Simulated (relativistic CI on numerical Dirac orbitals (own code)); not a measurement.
# Calculated levels, Ts39+

These numbers are calculated, not measured: Dirac-Coulomb-Breit CI, separate exchange-only KLI orbitals for each configuration, model QED (radiative potential, 1s self-energy scaled to tabulated hydrogen-like ionisation energies up to Z = 110 and extrapolated), unscaled Slater integrals (own radial code, finite nucleus).

Configurations in the expansion (outside the closed core [Kr] 4d10 4f14): 5s²5p⁶5d¹⁰, 5s²5p⁶5d⁹5f, 5s²5p⁶5d⁹6s, 5s²5p⁶5d⁹5g, 5s²5p⁵5d¹⁰5f, 5s²5p⁶5d⁹6p, 5s²5p⁵5d¹⁰5g, 5s5p⁶5d¹⁰5f, 5s²5p⁶5d⁹6d, 5s²5p⁵5d¹⁰6s, 5s5p⁶5d¹⁰5g, 5s²5p⁶5d⁹6f, 5s²5p⁶5d⁹7s, 5s²5p⁵5d¹⁰6p, 5s²5p⁶5d⁹7p, 5s²5p⁶5d⁹6g, 5p⁶5d¹⁰5f², 5p⁶5d⁹5f³, 5p⁶5d⁹5f²6s, 5p⁶5d⁹5f²5g, 5p⁵5d¹⁰5f³, 5p⁶5d⁹5f²6p, 5p⁵5d¹⁰5f²5g. Double excitations out of closed p, d and f shells are left out; levels of such configurations are missing from the list, as are those of other unlisted configurations, and high levels can miss mixing partners. These lack a partner that the ground configuration has and come out too high: 5s²5p⁶5d⁹6d, 5s²5p⁵5d¹⁰6s, 5s²5p⁶5d⁹6f, 5s²5p⁶5d⁹7s, 5s²5p⁵5d¹⁰6p.

```tsv
No.	Configuration	Term	J	E (eV)	%	Next component (%)	Landé g
1	5s²5p⁶5d¹⁰	¹S	0	0.000	100		
2	5s²5p⁶5d⁹5f	³P°	0	219.002	100		
3	5s²5p⁶5d⁹5f	³P°	1	222.192	72	28 ³D°	1.211
4	5s²5p⁶5d⁹5f	³H°	5	225.495	55	41 ¹H°	1.023
5	5s²5p⁶5d⁹5f	³D°	2	226.165	53	26 ³F°	1.080
6	5s²5p⁶5d⁹5f	³F°	3	228.633	56	18 ³D°	1.060
7	5s²5p⁶5d⁹5f	³G°	4	229.107	50	25 ¹G°	1.024
8	5s²5p⁶5d⁹5f	³H°	6	236.325	100		1.163
9	5s²5p⁶5d⁹5f	¹D°	2	237.480	51	32 ³P°	1.112
10	5s²5p⁶5d⁹5f	³F°	4	240.902	65	31 ¹G°	1.155
11	5s²5p⁶5d⁹5f	³G°	5	242.587	81	17 ¹H°	1.159
12	5s²5p⁶5d⁹5f	³D°	3	243.600	46	44 ¹F°	1.125
13	5s²5p⁶5d⁹5f	³D°	1	252.434	64	26 ³P°	0.809
14	5s²5p⁶5d⁹5f	³H°	4	273.091	82	15 ¹G°	0.833
15	5s²5p⁶5d⁹6s	³D	3	274.134	100		1.329
16	5s²5p⁶5d⁹5f	³F°	2	275.026	49	40 ¹D°	0.880
17	5s²5p⁶5d⁹6s	¹D	2	275.856	57	43 ³D	1.067
18	5s²5p⁶5d⁹5f	³G°	3	279.798	70	25 ¹F°	0.827
19	5s²5p⁶5d⁹5f	³P°	2	284.540	43	43 ³D°	1.246
20	5s²5p⁶5d⁹5f	³H°	5	287.474	44	42 ¹H°	1.039
21	5s²5p⁶5d⁹5f	³F°	3	290.025	39	35 ³D°	1.138
22	5s²5p⁶5d⁹5f	³G°	4	290.738	47	29 ¹G°	1.071
23	5s²5p⁶5d⁹5f	¹P°	1	311.750	89	8 ³D°	0.968
24	5s²5p⁶5d⁹6s	³D	1	322.956	100		0.493
25	5s²5p⁶5d⁹6s	³D	2	324.119	57	43 ¹D	1.090
26	5s²5p⁶5d⁹6p	³P°	2	334.228	50	34 ³D°	1.293
27	5s²5p⁶5d⁹6p	³F°	3	335.403	45	33 ¹F°	1.105
28	5s²5p⁶5d⁹6p	³F°	2	383.384	76	19 ¹D°	0.759
29	5s²5p⁶5d⁹6p	³D°	1	386.823	49	32 ¹P°	0.839
30	5s²5p⁵5d¹⁰5f	³D	1	456.795	59	41 5s²5p⁶5d⁹5g ³D	0.497
31	5s²5p⁵5d¹⁰5f	³D	2	463.087	39	34 5s²5p⁶5d⁹5g ³D	1.029
32	5s²5p⁶5d⁹6p	³F°	4	468.506	100		1.246
33	5s²5p⁶5d⁹6p	¹D°	2	469.125	47	40 ³P°	1.207
34	5s²5p⁶5d⁹6p	¹P°	1	469.184	58	33 ³P°	1.123
35	5s²5p⁵5d¹⁰5f	³F	3	470.337	37	22 5s²5p⁶5d⁹5g ³F	1.069
36	5s²5p⁵5d¹⁰5f	³G	4	470.938	45	27 ¹G	1.047
37	5s²5p⁶5d⁹6p	³D°	3	471.557	71	27 ¹F°	1.236
38	5s²5p⁶5d⁹5g	¹F	3	474.669	29	28 5s²5p⁵5d¹⁰5f ¹F	1.052
39	5s²5p⁵5d¹⁰5f	³G	5	477.535	51	39 5s²5p⁶5d⁹5g ³G	1.179
40	5s²5p⁶5d⁹5g	³I	6	479.743	54	44 ¹I	1.012
41	5s²5p⁶5d⁹5g	³I	7	480.493	100		1.140
42	5s²5p⁶5d⁹5g	³F	4	481.946	37	22 5s²5p⁵5d¹⁰5f ¹G	1.136
43	5s²5p⁶5d⁹5g	¹H	5	484.094	44	38 ³H	0.982
44	5s²5p⁶5d⁹5g	³H	6	486.363	82	15 ¹I	1.134
45	5s²5p⁶5d⁹5g	¹G	4	487.019	32	28 ³G	0.968
```

Energies count from the lowest computed level; ° marks odd parity.

The mean weight of the leading LS term, summed over parents, in these 45 levels is 62 %, and that of the leading jj configuration (from the same eigenvectors) 91 %, so jj coupling describes them better and the LS labels are nominal.

At this charge energies of transitions that change n are usually good to better than 1 %, and those within a shell (Δn = 0) to a few per cent.

LS names give the leading component of a level, which can be under half, so a name can repeat, a term be missing and a line seem to break the LS rules.

The run behind this took 6.3 s of wall time on one thread of AMD EPYC 7R43 (Zen 3). The host was shared with other jobs.
